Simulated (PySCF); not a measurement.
Choosing a molecule for a target property.

All species are isolated and taken at one optimised geometry (atoms past krypton carry core potentials, spin–orbit coupling is left out). Electronic properties by PySCF.

The conformers computed, where there is a choice (atom-mapped SMILES and torsion angles):
- `[O:1]=[CH:2][O:3][SiH2:4][F:5]`: O1–C2–O3–Si4 1°, C2–O3–Si4–F5 179°
- `[NH2:1][c:2]1[cH:3][cH:4][c:5]([B:6]([OH:7])[OH:8])[n:9][cH:10]1`: C4–C5–B6–O7 180°, H–N1–C2–C3 165°, H–N1–C2–C3 20°, H–O7–B6–C5 0°, H–O8–B6–C5 180°
- `[O:1]=[P@@H:2]([C:3]([F:4])=[C:5]([F:6])[F:7])[CH:8]1[CH2:9][CH2:10]1`: O1–P2–C3–F4 178°, O1–P2–C8–C9 30°

(1) Wanted: static isotropic polarisability below 60 au (CAM-B3LYP/def2-SVPD) and HOMO energy below -9 eV (CAM-B3LYP/def2-SVPD), at PBE0-D3(BJ)/def2-SVP geometries. Which candidate meets both?
A. `Nc1ccc(B(O)O)nc1`
B. `O=CO[SiH2]F`
C. `[H][In]([H])([H])<-[S]1CCCC1`
D. `O=[P@@H](C(F)=C(F)F)C1CC1`
E. `[O+]#[C-]->[Ru]([Cl])([Cl])(<-[C-]#[O+])(<-[C-]#[O+])<-[C-]#[O+]`

(2) Wanted: lowest triplet excitation (Tamm–Dancoff) between 4 eV and 5 eV (TDA CAM-B3LYP/def2-SVPD) and HOMO–LUMO gap above 7.7 eV (CAM-B3LYP/def2-SVPD), at PBE0-D3(BJ)/def2-SVP geometries. Which candidate meets both?
A. `[O+]#[C-]->[Ru]([Cl])([Cl])(<-[C-]#[O+])(<-[C-]#[O+])<-[C-]#[O+]`
B. `[H][In]([H])([H])<-[S]1CCCC1`
C. `O=CO[SiH2]F`
D. `Nc1ccc(B(O)O)nc1`
E. `O=[P@@H](C(F)=C(F)F)C1CC1`

Answers

(1) B. Computed values:
```csv
species,static isotropic polarisability,HOMO energy
O=CO[SiH2]F,43.0 au,-10.47 eV
O=[P@@H](C(F)=C(F)F)C1CC1,85.3 au,-9.34 eV
Nc1ccc(B(O)O)nc1,97.1 au,-7.60 eV
[H][In]([H])([H])<-[S]1CCCC1,109.4 au,-8.69 eV
[O+]#[C-]->[Ru]([Cl])([Cl])(<-[C-]#[O+])(<-[C-]#[O+])<-[C-]#[O+],121.7 au,-9.23 eV
```

(2) E. Computed values:
| species | lowest triplet excitation (Tamm–Dancoff) | HOMO–LUMO gap |
| --- | --- | --- |
| Nc1ccc(B(O)O)nc1 | 3.53 eV | 7.74 eV |
| [O+]#[C-]->[Ru]([Cl])([Cl])(<-[C-]#[O+])(<-[C-]#[O+])<-[C-]#[O+] | 3.65 eV | 7.61 eV |
| O=[P@@H](C(F)=C(F)F)C1CC1 | 4.25 eV | 9.92 eV |
| O=CO[SiH2]F | 5.26 eV | 10.94 eV |
| [H][In]([H])([H])<-[S]1CCCC1 | 5.41 eV | 9.22 eV |

Time and hardware: 5 timed runs behind this (TDDFT CAM-B3LYP/def2-SVPD; inputs of 8 to 17 atoms) took 42 s to 7 min of wall time each (median 2.8 min), on one thread of various Arm Neoverse and Intel Xeon processors. The hosts were shared, so the times are rough.
